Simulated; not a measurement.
Geometry optimisation, DFT PBE, scalar-relativistic, plane waves, PAW.

Input file:

```yaml
crystal:
  lattice:
    - [5.105311, 0.0, 0.0]
    - [2.552655, 4.421329, 0.0]
    - [0.0, 0.0, 17.168469]
  atoms:
    - { symbol: Cu, position: [0.1666667, 0.1666667, 0.0582463] }
    - { symbol: Cu, position: [0.6666667, 0.1666667, 0.0582463] }
    - { symbol: Cu, position: [0.1666667, 0.6666667, 0.0582463] }
    - { symbol: Cu, position: [0.6666667, 0.6666667, 0.0582463] }
    - { symbol: Cu, position: [-0.1666667, 0.3333333, 0.1796453] }
    - { symbol: Cu, position: [0.3333333, 0.3333333, 0.1796453] }
    - { symbol: Cu, position: [-0.1666667, 0.8333333, 0.1796453] }
    - { symbol: Cu, position: [0.3333333, 0.8333333, 0.1796453] }
    - { symbol: Cu, position: [0.0, 0.0, 0.3010443] }
    - { symbol: Cu, position: [0.5, 0.0, 0.3010443] }
    - { symbol: Cu, position: [0.0, 0.5, 0.3010443] }
    - { symbol: Cu, position: [0.5, 0.5, 0.3010443] }
    - { symbol: C, position: [0.4698243, 0.2642119, 0.400063] }
    - { symbol: F, position: [0.1709843, 0.4434317, 0.4116831] }
    - { symbol: F, position: [0.5894455, -0.0346219, 0.4116831] }
    - { symbol: F, position: [0.6490432, 0.383826, 0.4116831] }
basis:
  ecutwfc: 420.0
kpoints:
  mp_grid: { grid: [4, 4, 1] }
hamiltonian:
  xc: pbe
  pseudopotentials: { kind: paw, paw: { folder: soft_1 } }
scf:
  occupations: { method: gaussian, width: 0.05 }
  lower_state_search: "off"
relax:
  f_tol: 0.03
  max_steps: 60
  adjacent_minimum: "off"
  constraints: [{ sites: [0, 1, 2, 3] }]
```

Command:

```bash
$ dft run input.yaml --threads 4 --pin off --max-ram 10240MiB --backend cpu --events-out ev --progress --plain --runs-dir out
```

Where does it end, and by what steps?

The run converged. The force dipped under the threshold on the way, but the program's further checks kept it going. Limits of this set-up: coarse k mesh, thin slab, slab without dipole correction, odd electron count without spin. After 17 steps the energy has fallen by 4.075 eV; F14 moved furthest, 1.93 Å. Parted: Cu10–C13, Cu10–F15, Cu11–F14, Cu12–F16.

```json
{"step": "0", "energy less start (eV)": "0.0000", "largest force component (eV/Å)": "7.069", "accepted": "yes"}
{"step": "1", "energy less start (eV)": "-2.6221", "largest force component (eV/Å)": "2.554", "accepted": "yes"}
{"step": "2", "energy less start (eV)": "-3.3124", "largest force component (eV/Å)": "1.740", "accepted": "yes"}
{"step": "3", "energy less start (eV)": "-3.6114", "largest force component (eV/Å)": "1.209", "accepted": "yes"}
{"step": "4", "energy less start (eV)": "-3.7404", "largest force component (eV/Å)": "0.283", "accepted": "yes"}
{"step": "5", "energy less start (eV)": "-3.8562", "largest force component (eV/Å)": "0.359", "accepted": "yes"}
{"step": "6", "energy less start (eV)": "-3.9647", "largest force component (eV/Å)": "0.285", "accepted": "yes"}
{"step": "7", "energy less start (eV)": "-4.0303", "largest force component (eV/Å)": "0.137", "accepted": "yes"}
{"step": "8", "energy less start (eV)": "-4.0480", "largest force component (eV/Å)": "0.048", "accepted": "yes"}
{"step": "9", "energy less start (eV)": "-4.0570", "largest force component (eV/Å)": "0.170", "accepted": "yes"}
{"step": "10", "energy less start (eV)": "-4.0641", "largest force component (eV/Å)": "0.188", "accepted": "yes"}
{"step": "11", "energy less start (eV)": "-4.0672", "largest force component (eV/Å)": "0.302", "accepted": "yes"}
{"step": "12", "energy less start (eV)": "-4.0711", "largest force component (eV/Å)": "0.166", "accepted": "yes"}
{"step": "13", "energy less start (eV)": "-4.0731", "largest force component (eV/Å)": "0.049", "accepted": "yes"}
{"step": "14", "energy less start (eV)": "-4.0741", "largest force component (eV/Å)": "0.019", "accepted": "yes"}
{"step": "15", "energy less start (eV)": "-4.0746", "largest force component (eV/Å)": "0.027", "accepted": "yes"}
{"step": "16", "energy less start (eV)": "-4.0748", "largest force component (eV/Å)": "0.020", "accepted": "yes"}
{"step": "17", "energy less start (eV)": "-4.0750", "largest force component (eV/Å)": "0.007", "accepted": "yes"}
```

```xyz
16
Lattice="5.1053 0.0000 0.0000 2.5527 4.4213 0.0000 0.0000 0.0000 17.1685" Properties=species:S:1:pos:R:3
Cu 1.276 0.737 1.000
Cu 3.829 0.737 1.000
Cu 2.553 2.948 1.000
Cu 5.105 2.948 1.000
Cu -0.011 1.484 3.082
Cu 2.567 1.483 3.081
Cu 1.278 3.687 3.064
Cu 3.829 3.672 3.084
Cu 0.001 0.003 5.102
Cu 2.558 0.006 5.102
Cu 1.278 2.219 5.100
Cu 3.832 2.216 5.296
C 3.826 2.206 7.300
F 3.180 3.289 7.832
F 3.208 1.104 7.827
F 5.087 2.221 7.833
```

Whether the end is a true minimum wasn't checked by a vibrational analysis.

Time of the run: 9.8 min on 4 threads of AMD EPYC (Zen 3), with other jobs on the host, peak memory 1.5 GiB.
